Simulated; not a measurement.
The radon ion Rn3.25+, 82.75 electrons, occupied as [Xe] 4f14 5d10 6p(up 2, down 2) 6s(up 0.5, down 0.25) (fractional occupations, a model configuration). Calculated with a radial shooting solver on a logarithmic mesh with Libxc functionals: scalar-relativistic Kohn-Sham, PBE, spin-polarised, spherical densities, point nucleus.

Unscreened Slater integrals over Kohn-Sham orbitals (hartree). They are taken over the spin-up orbitals.

| integral | value |
|---|---|
| F0(6p,6p) | 0.42443 |
| F2(6p,6p) | 0.23418 |
| F0(6p,6s) | 0.46012 |
| G1(6p,6s) | 0.29139 |
| F0(6p,5d) | 0.51454 |
| F2(6p,5d) | 0.17465 |
| G1(6p,5d) | 0.059271 |
| G3(6p,5d) | 0.054257 |
| F0(6s,6s) | 0.51224 |
| F0(6s,5d) | 0.60115 |
| G2(6s,5d) | 0.11570 |
| F0(5d,5d) | 0.84512 |
| F2(5d,5d) | 0.44745 |
| F4(5d,5d) | 0.30242 |

Derived for the open shells (J is the average intra-shell exchange parameter used in DFT+U). 6p: J = F2/5 = 0.04684 hartree.

Time and hardware: the run behind this took 0.38 s of wall time on one thread (processor not recorded).
